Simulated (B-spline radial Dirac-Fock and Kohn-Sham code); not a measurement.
# How the binding energies of Fm⁷⁷⁺ add up

System: Fm⁷⁷⁺, configuration [Ar] 3d5; nuclear rms radius 5.8852 fm (A = 257).

Method: Dirac-Fock energy differences between relaxed states, corrected for Breit and QED terms. Computed with a radial atomic solver. No correlation. Energies are counted from the vacuum level.

All terms are in eV, carry their sign (relaxation lowers the binding energy) and add up to the binding energy; ⟨r⟩ is the mean radius of the orbital in the initial state.

```tsv
subshell	−ε (Koopmans)	relaxation	Breit	self-energy	vacuum polarisation	binding energy	⟨r⟩ (bohr)
K (1s)	149369.3	-53.71	-643.50	-484.72	137.83	148325.2	0.012
L1 (2s)	33959.1	-15.72	-84.41	-85.42	23.76	33797.3	0.049
L2 (2p1/2)	33071.5	-20.48	-137.89	-11.94	3.91	32905.1	0.039
L3 (2p3/2)	27156.7	-14.80	-67.26	-8.52	-0.57	27065.5	0.050
M1 (3s)	12863.9	-2.29	-20.24	-21.84	6.12	12825.6	0.125
M2 (3p1/2)	12486.8	-2.97	-32.73	-3.94	1.18	12448.3	0.116
M3 (3p3/2)	10958.7	-2.00	-15.74	-2.87	-0.15	10937.9	0.134
M4,5 (3d)	10298.5	-2.73	-10.81	0.35	-0.17	10285.2	0.119
```

For the deepest level, K (1s), the Breit terms make up -0.434 % of the binding energy, QED -0.234 % and orbital relaxation -0.036 %.

Going to the tabulated ground configuration of the next ion removes an electron from M4,5 (3d), computed at 10285.2 eV. NIST lists 10160 ± 120 eV as the ionisation energy of this species (theoretical), -125.18 eV from the computed value. Where a p, d or f shell is open in either ion the computed value averages over both j values and all terms, while the table refers to the lowest levels; that difference holds spin-orbit splitting (largest in heavy or highly charged ions), term energies where several electrons share open shells, and correlation, and it can reach 10 % or more.
